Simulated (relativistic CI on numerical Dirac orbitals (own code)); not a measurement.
Electric-dipole lines of Mt LI

Method of calculation: Dirac-Coulomb-Breit CI, orbitals from a KLI potential per configuration, model QED (radiative potential, 1s self-energy scaled to tabulated hydrogen-like ionisation energies), unscaled Slater integrals (own radial code, finite nucleus).

CI space (outside the closed core [Ar] 3d10): 4s²4p⁶4d¹⁰4f¹³, 4s²4p⁶4d⁹4f¹⁴, 4s²4p⁶4d¹⁰4f¹²5s, 4s²4p⁶4d¹⁰4f¹¹5s², 4s²4p⁶4d¹⁰4f¹²5p, 4s²4p⁵4d¹⁰4f¹⁴, 4s²4p⁶4d¹⁰4f¹¹5s5p, 4s²4p⁶4d⁹4f¹³5s, 4s²4p⁶4d¹⁰4f¹²5d, 4s²4p⁶4d⁹4f¹²5s², 4s²4p⁶4d¹⁰4f¹¹5s5d, 4s²4p⁶4d¹⁰4f¹¹5p², 4s²4p⁶4d⁸4f¹⁴5s, 4s4p⁶4d¹⁰4f¹⁴, 4s²4p⁶4d¹⁰4f¹²5f, 4s²4p⁶4d⁹4f¹³5p, 4s²4p⁶4d⁹4f¹²5s5p, 4s²4p⁶4d¹⁰4f¹¹5p5d, 4s²4p⁶4d⁸4f¹⁴5p, 4s²4p⁶4d¹⁰4f¹²6s, 4s²4p⁶4d¹⁰4f¹²5g, 4s²4p⁶4d⁸4f¹³5s², 4s²4p⁶4d⁹4f¹²5p², 4s²4p⁶4d¹⁰4f¹¹5d², 4s²4p⁶4d⁹4f¹³5d, 4s²4p⁵4d¹⁰4f¹²5s², 4s²4p⁶4d¹⁰4f¹²6p, 4s²4p⁶4d⁸4f¹⁴5d, 4s²4p⁵4d⁹4f¹⁴5s, 4s²4p⁵4d¹⁰4f¹³5s, 4s²4p⁶4d¹⁰4f¹²6d, 4s²4p⁶4d¹⁰4f¹²7s, 4s²4p⁶4d⁹4f¹³6s, 4p⁶4d¹⁰4f¹⁴5s. Levels of other configurations are missing.

```csv
λ vac (Å),Lower,Upper,A (s⁻¹),E lower (10³ cm⁻¹),E upper (10³ cm⁻¹)
13.026,4s²4p⁶4d¹⁰4f¹³ ²F°7/2 [1],4s²4p⁶4d¹⁰4f¹²5d ²F7/2 [289],6.15e+12,0.0,7676.8
21.425,4s²4p⁶4d¹⁰4f¹³ ²F°5/2 [2],4s²4p⁶4d⁹4f¹⁴ ²D3/2 [52],6.16e+12,262.7,4930.0
24.347,4s²4p⁶4d¹⁰4f¹²5s ²H11/2 [4],4s²4p⁶4d⁹4f¹³5s ²G°9/2 [156],7.42e+12,3178.4,7285.7
24.376,4s²4p⁶4d¹⁰4f¹²5s ⁴H13/2 [3],4s²4p⁶4d⁹4f¹³5s ⁴G°11/2 [145],7.07e+12,3161.1,7263.6
24.428,4s²4p⁶4d¹⁰4f¹²5s ²F7/2 [6],4s²4p⁶4d⁹4f¹³5s ²D°5/2 [154],5.16e+12,3191.1,7284.7
24.440,4s²4p⁶4d¹⁰4f¹²5s ⁴F9/2 [5],4s²4p⁶4d⁹4f¹³5s ⁴D°7/2 [147],4.43e+12,3180.0,7271.7
24.816,4s²4p⁶4d¹⁰4f¹³ ²F°7/2 [1],4s²4p⁶4d⁹4f¹⁴ ²D5/2 [28],3.95e+12,0.0,4029.6
24.902,4s²4p⁶4d¹⁰4f¹²5s ⁴H11/2 [10],4s²4p⁶4d⁹4f¹³5s ²G°9/2 [184],3.05e+12,3423.6,7439.4
25.266,4s²4p⁶4d¹⁰4f¹²5s ²D5/2 [7],4s²4p⁶4d⁹4f¹³5s ²D°5/2 [139],3.84e+12,3247.1,7205.1
25.374,4s²4p⁶4d¹⁰4f¹²5s ²F7/2 [6],4s²4p⁶4d⁹4f¹³5s ²F°7/2 [137],2.77e+12,3191.1,7132.2
25.393,4s²4p⁶4d¹⁰4f¹²5s ⁴F9/2 [5],4s²4p⁶4d⁹4f¹³5s ⁴F°9/2 [136],2.93e+12,3180.0,7118.1
25.448,4s²4p⁶4d¹⁰4f¹²5s ⁴H13/2 [3],4s²4p⁶4d⁹4f¹³5s ⁴H°13/2 [133],1.26e+12,3161.1,7090.7
30.601,4s²4p⁶4d¹⁰4f¹²5p ²I°13/2 [29],4s²4p⁶4d¹⁰4f¹²5d ²I13/2 [159],2.63e+12,4037.7,7305.5
30.632,4s²4p⁶4d¹⁰4f¹²5p ²G°9/2 [31],4s²4p⁶4d¹⁰4f¹²5d ²H11/2 [161],3.45e+12,4052.4,7316.9
30.761,4s²4p⁶4d¹⁰4f¹²5p ²H°9/2 [38],4s²4p⁶4d¹⁰4f¹²5d ²I11/2 [217],3.90e+12,4314.5,7565.4
30.786,4s²4p⁶4d¹⁰4f¹²5p ⁴I°11/2 [35],4s²4p⁶4d¹⁰4f¹²5d ⁴K13/2 [205],4.40e+12,4288.6,7536.8
30.818,4s²4p⁶4d¹⁰4f¹²5p ²I°13/2 [29],4s²4p⁶4d¹⁰4f¹²5d ²K15/2 [152],4.27e+12,4037.7,7282.5
30.892,4s²4p⁶4d¹⁰4f¹²5p ²K°13/2 [43],4s²4p⁶4d¹⁰4f¹²5d ²L15/2 [249],4.29e+12,4383.1,7620.2
35.079,4s²4p⁶4d¹⁰4f¹²5s ²I13/2 [18],4s²4p⁶4d¹⁰4f¹²5p ²I°13/2 [86],1.82e+12,3519.2,6369.9
35.186,4s²4p⁶4d¹⁰4f¹²5s ⁴H13/2 [3],4s²4p⁶4d¹⁰4f¹²5p ⁴H°13/2 [58],1.73e+12,3161.1,6003.2
35.208,4s²4p⁶4d¹⁰4f¹²5s ²H11/2 [4],4s²4p⁶4d¹⁰4f¹²5p ⁴G°11/2 [60],9.13e+11,3178.4,6018.7
35.227,4s²4p⁶4d¹⁰4f¹²5s ⁴F9/2 [5],4s²4p⁶4d¹⁰4f¹²5p ⁴G°11/2 [60],1.57e+12,3180.0,6018.7
35.268,4s²4p⁶4d¹⁰4f¹²5s ²I11/2 [19],4s²4p⁶4d¹⁰4f¹²5p ²I°11/2 [84],2.04e+12,3520.6,6356.1
35.270,4s²4p⁶4d¹⁰4f¹²5s ²D5/2 [7],4s²4p⁶4d¹⁰4f¹²5p ²F°7/2 [63],2.51e+12,3247.1,6082.4
35.309,4s²4p⁶4d¹⁰4f¹²5s ⁴H11/2 [10],4s²4p⁶4d¹⁰4f¹²5p ⁴H°11/2 [69],1.08e+12,3423.6,6255.7
35.311,4s²4p⁶4d¹⁰4f¹²5s ⁴H9/2 [11],4s²4p⁶4d¹⁰4f¹²5p ⁴H°11/2 [69],1.21e+12,3423.8,6255.7
35.322,4s²4p⁶4d¹⁰4f¹²5s ⁴P5/2 [16],4s²4p⁶4d¹⁰4f¹²5p ⁴D°7/2 [83],2.52e+12,3505.8,6336.8
35.363,4s²4p⁶4d¹⁰4f¹²5s ²F7/2 [15],4s²4p⁶4d¹⁰4f¹²5p ⁴G°9/2 [77],1.66e+12,3455.5,6283.3
35.401,4s²4p⁶4d¹⁰4f¹²5s ²H11/2 [4],4s²4p⁶4d¹⁰4f¹²5p ⁴H°13/2 [58],1.06e+12,3178.4,6003.2
35.471,4s²4p⁶4d¹⁰4f¹²5s ⁴F9/2 [5],4s²4p⁶4d¹⁰4f¹²5p ²G°9/2 [56],1.43e+12,3180.0,5999.2
35.472,4s²4p⁶4d¹⁰4f¹²5s ²G9/2 [13],4s²4p⁶4d¹⁰4f¹²5p ²H°9/2 [74],1.52e+12,3446.0,6265.2
35.505,4s²4p⁶4d¹⁰4f¹²5s ²G9/2 [13],4s²4p⁶4d¹⁰4f¹²5p ²I°11/2 [72],2.11e+12,3446.0,6262.6
35.518,4s²4p⁶4d¹⁰4f¹²5s ²F7/2 [6],4s²4p⁶4d¹⁰4f¹²5p ²D°5/2 [59],2.43e+12,3191.1,6006.6
35.535,4s²4p⁶4d¹⁰4f¹²5s ⁴H9/2 [11],4s²4p⁶4d¹⁰4f¹²5p ⁴G°9/2 [68],1.43e+12,3423.8,6237.9
35.577,4s²4p⁶4d¹⁰4f¹²5s ²F7/2 [6],4s²4p⁶4d¹⁰4f¹²5p ²F°7/2 [57],1.72e+12,3191.1,6001.9
35.585,4s²4p⁶4d¹⁰4f¹²5s ²H9/2 [23],4s²4p⁶4d¹⁰4f¹²5p ²I°11/2 [94],2.78e+12,3703.4,6513.6
35.598,4s²4p⁶4d¹⁰4f¹²5s ⁴H13/2 [3],4s²4p⁶4d¹⁰4f¹²5p ⁴I°15/2 [53],2.78e+12,3161.1,5970.3
35.605,4s²4p⁶4d¹⁰4f¹²5s ⁴H11/2 [10],4s²4p⁶4d¹⁰4f¹²5p ⁴I°13/2 [67],2.77e+12,3423.6,6232.2
35.611,4s²4p⁶4d¹⁰4f¹²5s ²F7/2 [6],4s²4p⁶4d¹⁰4f¹²5p ²G°9/2 [56],1.07e+12,3191.1,5999.2
35.672,4s²4p⁶4d¹⁰4f¹²5s ²H11/2 [4],4s²4p⁶4d¹⁰4f¹²5p ⁴G°11/2 [55],1.07e+12,3178.4,5981.8
35.692,4s²4p⁶4d¹⁰4f¹²5s ⁴F9/2 [5],4s²4p⁶4d¹⁰4f¹²5p ⁴G°11/2 [55],1.24e+12,3180.0,5981.8
35.706,4s²4p⁶4d¹⁰4f¹²5s ²H11/2 [4],4s²4p⁶4d¹⁰4f¹²5p ²G°9/2 [54],2.27e+12,3178.4,5979.0
35.721,4s²4p⁶4d¹⁰4f¹²5s ⁴H9/2 [11],4s²4p⁶4d¹⁰4f¹²5p ⁴G°7/2 [66],2.01e+12,3423.8,6223.2
35.737,4s²4p⁶4d¹⁰4f¹²5s ²I13/2 [18],4s²4p⁶4d¹⁰4f¹²5p ²K°15/2 [80],2.75e+12,3519.2,6317.4
35.830,4s²4p⁶4d¹⁰4f¹²5s ²I11/2 [19],4s²4p⁶4d¹⁰4f¹²5p ²H°9/2 [79],2.29e+12,3520.6,6311.6
```

Terms are leading LS components. Brackets give the number of a level in order of energy, since labels repeat. The list gives strong lines, with weight on those to low levels, without lines whose two gauges differ by over a factor of 2.5, among the lowest 400 of 9997 levels, so that lines to higher ones, which can be the strongest, are missing. Levels whose partners in the same complex of configurations lie outside the list can be far off, and so can their lines. Rates are taken at the computed energies, electric ones in the length gauge.

At this charge energies of transitions that change n are usually good to better than 1 %, and those within a shell (Δn = 0) to a few per cent.

Problem. From the table, what is the radiative lifetime of 4s²4p⁶4d¹⁰4f¹²5p ⁴H°13/2?

Solution. The listed rates from this level add up to about 2.79e+12 s⁻¹, 100 % of its decay; with all channels τ = 3.58e-13 s.

LS names give the leading component of a level, which can be under half, so a name can repeat, a term be missing and a line seem to break the LS rules.

Time and hardware: the run behind this needed 17 s (wall time) on one thread (processor not recorded).
